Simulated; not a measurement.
Tb IV, configuration [Xe] 4f8 (the NIST ground configuration).

Method: scalar-relativistic Kohn-Sham, SCAN, spin-unpolarised, spherical densities, finite nucleus; meta-GGA in the generalised Kohn-Sham scheme; Fermi nuclear charge, rms radius 5.06 fm; computed with a radial shooting solver on a logarithmic mesh with Libxc functionals.

Energy parts (eV):
| part | energy |
|---|---|
| total | -318597.17 |
| kinetic | 342880.72 |
| electron-nucleus | -776581.27 |
| Hartree | 122068.56 |
| exchange-correlation | -6965.19 |

Orbitals (lengths in bohr, moments of r in powers of bohr):
| orbital | occ. | eigenvalue (eV) | <r> |
|---|---|---|---|
| 1s | 2 | -51959.74 | 0.02151 |
| 2s | 2 | -8662.982 | 0.09145 |
| 2p | 6 | -7697.258 | 0.08088 |
| 3s | 2 | -1956.990 | 0.2390 |
| 3p | 6 | -1657.012 | 0.2379 |
| 3d | 10 | -1266.417 | 0.2166 |
| 4s | 2 | -417.7861 | 0.5408 |
| 4p | 6 | -318.3986 | 0.5726 |
| 4d | 10 | -181.6854 | 0.6219 |
| 5s | 2 | -77.7540 | 1.300 |
| 5p | 6 | -53.4360 | 1.499 |
| 4f | 8 | -33.9640 | 0.8267 |

The highest occupied level is 4f at -33.964 eV. Summed over all electrons, <r^2> = 34.60 bohr^2, which gives a Langevin (diamagnetic) susceptibility term of -27.4 x 10^-6 cm^3/mol. The electron density at the nucleus is 7.2e+05 e/bohr^3 (large components only). The density falls to 0.001 e/bohr^3 at r = 3.20 bohr. For comparison, the ionisation energy in NIST's Atomic Spectra Database is 39.33 eV (semi-empirical). In exact Kohn-Sham theory the highest level is minus the ionisation energy, but local and semilocal functionals leave it too shallow, through self-interaction and a potential that decays too fast; potentials with the right tail come closer.

Beside tabulated values, note that spin-unpolarised runs miss the spin-polarisation part of the exchange energy of open shells.

Empty levels of this run are not shown, since the potential may be unsettled where no density lies.

The calculation behind this took 0.14 s of wall time on one thread (processor not recorded).
